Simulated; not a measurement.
A set of 12 reactions (ligand exchange), with CCSD(T)/CBS values in kJ/mol:

```json
{"reaction": "`[CH3][SnH]([OH])[AlH2]` + CH₃OH → `C[O][SnH]([CH3])[OH]` + `[AlH3]`", "ΔE": "8.7"}
{"reaction": "`[BH2][SnH2][C]#C` + NH₃ → `[BH2][SnH2][NH2]` + `C#C`", "ΔE": "30.7"}
{"reaction": "`C[SiH]([AlH2])N[SiH3]` + H₂S → `[SiH3]S` + `C[SiH](N)[AlH2]`", "ΔE": "20.6"}
{"reaction": "`[CH3][Al]([OH])[CH2]Cl` + H₂Se → `[CH3][Al]([OH])[SeH]` + `CCl`", "ΔE": "-125.4"}
{"reaction": "`B[NH][AlH2]` + `OC[SiH2][SiH3]` → `[AlH2][O]C[SiH2][SiH3]` + `BN`", "ΔE": "-59.0"}
{"reaction": "`[AlH2][SH]` + `N[SiH2][SiH3]` → `[AlH2][NH][SiH2][SiH3]` + H₂S", "ΔE": "11.0"}
{"reaction": "`[O]=[W]([F])([F])=[S]` + NH₃ → `[NH2][W](=[O])([F])=[S]` + H–F", "ΔE": "23.1"}
{"reaction": "`F[SiH](F)Br` + `CN[SiH2]O` → `CN([SiH2]O)[SiH](F)F` + HBr", "ΔE": "10.1"}
{"reaction": "`[GeH3][CH]1[SiH2][SiH2]1` + `OBF` → `FB[O][GeH3]` + `C1[SiH2][SiH2]1`", "ΔE": "-11.6"}
{"reaction": "`P[SiH]1CS1` + CH₃SH → `CSP` + `C1[SiH2]S1`", "ΔE": "17.6"}
{"reaction": "`O=C=NB(F)Cl` + `CCO` → `CCOB(F)Cl` + `N=C=O`", "ΔE": "-43.2"}
{"reaction": "`BO[Si](C)(O)O` + `CC[SeH]` → `B[Se]CC` + `C[Si](O)(O)O`", "ΔE": "33.1"}
```

Program: an electronic-structure code. Geometries: PBE0-D4/def2-TZVP. ΔE: electronic, gas phase. CCSD(T)/CBS adds triple-zeta CCSD(T) − MP2 to the extrapolated MP2 energy (def2 sets, frozen cores). This one scheme is used for every species. DFT in def2-TZVPP. B3LYP here is the variant with VWN-RPA as its local correlation; programs differ in this. def2 core potentials past Kr. For Br, Ge, Se, Sn, W outer-core shells are correlated without core-valence functions, which leaves a few kJ/mol of doubt a bond. Scalar relativity is left out up to krypton. Each species was taken in one conformer, which may not be the lowest. Close contacts that the SMILES don't draw, and that count in the energies: H···Al 2.00 Å in `C[SiH]([AlH2])N[SiH3]`; Cl···Al 2.60 Å in `[CH3][Al]([OH])[CH2]Cl`.

Q: Give the mean, mean absolute and largest difference (level minus CCSD(T)/CBS, kJ/mol) for: r2SCAN-D4, PBE0-D4, B3LYP-D4, ωB97X-V, B2PLYP, PBE, r2SCAN, PBE0, MP2/def2-TZVPP, CCSD/def2-TZVPP, MP2/def2-QZVPP, SCS-MP2/def2-QZVPP, HF/CBS(def2), CCSD/CBS(def2). (An estimate is asked.)

A: The calculation gave: 
```
             level  mean  mean absolute  largest
         r2SCAN-D4   1.9            4.0     18.3
           PBE0-D4   3.2            3.9     14.8
          B3LYP-D4   0.3            4.4     11.9
           ωB97X-V   0.8            4.0     14.6
            B2PLYP   0.0            4.6     13.5
               PBE   3.5            7.7     17.5
            r2SCAN   2.0            4.6     19.3
              PBE0   3.4            6.1     16.6
    MP2/def2-TZVPP  -0.2            2.0      6.2
   CCSD/def2-TZVPP   0.2            2.7     -7.1
    MP2/def2-QZVPP  -0.4            1.9     -3.8
SCS-MP2/def2-QZVPP  -0.9            3.1     -6.6
      HF/CBS(def2)  -1.2           11.0     28.8
    CCSD/CBS(def2)  -0.1            1.4      4.0
```

The largest T1 diagnostic in the set is 0.023, for `[O]=[W]([F])([F])=[S]` (customary mark 0.02).

CCSD(T)/CBS is a level of theory with its own doubt, and the functionals carry their triple-zeta basis error, so these figures describe this set and don't rank the functionals.

Wall times of runs on species here (2 to 15 atoms): PBE0-D4/def2-TZVPP single point (46 runs), 0.15 to 47 s each on 2 to 4 threads, plus one NVIDIA H100 GPU for 4 of the runs; r2SCAN-D4/def2-TZVPP single point (46 runs), 0.45 to 29 s each on 2 to 4 threads, plus one NVIDIA H100 GPU for 4 of the runs; wB97X-V/def2-TZVPP single point (46 runs), 0.4 to 28 s each on 2 to 4 threads, plus one NVIDIA H100 GPU for 4 of the runs; MP2/def2-QZVPP single point (30 runs), 4.5 to 37 s each on 2 to 4 threads, plus one NVIDIA H100 GPU for 4 of the runs; PBE0-D4/def2-TZVP relaxation (46 runs), 0.6 s to 3.6 min each on 2 to 4 threads, plus one NVIDIA H100 GPU for 4 of the runs; PBE0-D4/def2-TZVP vibrational analysis (33 runs), 1.2 s to 3.3 min each on 2 to 4 threads. They ran on various AMD EPYC, Arm Neoverse and Intel Xeon processors (where recorded). Some hosts and some GPUs were shared with other jobs. The program was a development build.
